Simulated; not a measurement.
The americium ion Am+, 94 electrons, occupied as [Rn] 5f6 7s2 (not the ground configuration). Calculated with a radial shooting solver on a logarithmic mesh with Libxc functionals: Dirac Kohn-Sham, PBE, spin-unpolarised, spherical densities, point nucleus; open shells are shared between the two j in proportion to 2j + 1.

Unscreened Slater integrals over Kohn-Sham orbitals (eV). Large and small components are both included.

| integral | value |
|---|---|
| F0(7s1/2,7s1/2) | 6.9483 |
| F0(7s1/2,5f7/2) | 8.7186 |
| G3(7s1/2,5f7/2) | 0.58003 |
| F0(7s1/2,5f5/2) | 8.7433 |
| G3(7s1/2,5f5/2) | 0.54381 |
| F0(7s1/2,6p3/2) | 8.4210 |
| G1(7s1/2,6p3/2) | 1.0409 |
| F0(5f7/2,5f7/2) | 19.338 |
| F2(5f7/2,5f7/2) | 9.4826 |
| F4(5f7/2,5f7/2) | 6.1441 |
| F6(5f7/2,5f7/2) | 4.4932 |
| F0(5f7/2,5f5/2) | 19.614 |
| F2(5f7/2,5f5/2) | 9.6291 |
| F4(5f7/2,5f5/2) | 6.2437 |
| G2(5f7/2,5f5/2) | 9.6169 |
| G4(5f7/2,5f5/2) | 6.2374 |
| G6(5f7/2,5f5/2) | 4.5635 |
| F0(5f7/2,6p3/2) | 15.526 |
| F2(5f7/2,6p3/2) | 6.8727 |
| G2(5f7/2,6p3/2) | 4.6104 |
| G4(5f7/2,6p3/2) | 3.3806 |
| F0(5f5/2,5f5/2) | 19.900 |
| F2(5f5/2,5f5/2) | 9.7888 |
| F4(5f5/2,5f5/2) | 6.3539 |
| F0(5f5/2,6p3/2) | 15.655 |
| F2(5f5/2,6p3/2) | 6.8288 |
| G2(5f5/2,6p3/2) | 4.4454 |
| G4(5f5/2,6p3/2) | 3.2808 |
| F0(6p3/2,6p3/2) | 13.825 |
| F2(6p3/2,6p3/2) | 7.5498 |

Run time: the calculation behind this took 0.31 s (wall time) on one thread (processor not recorded).
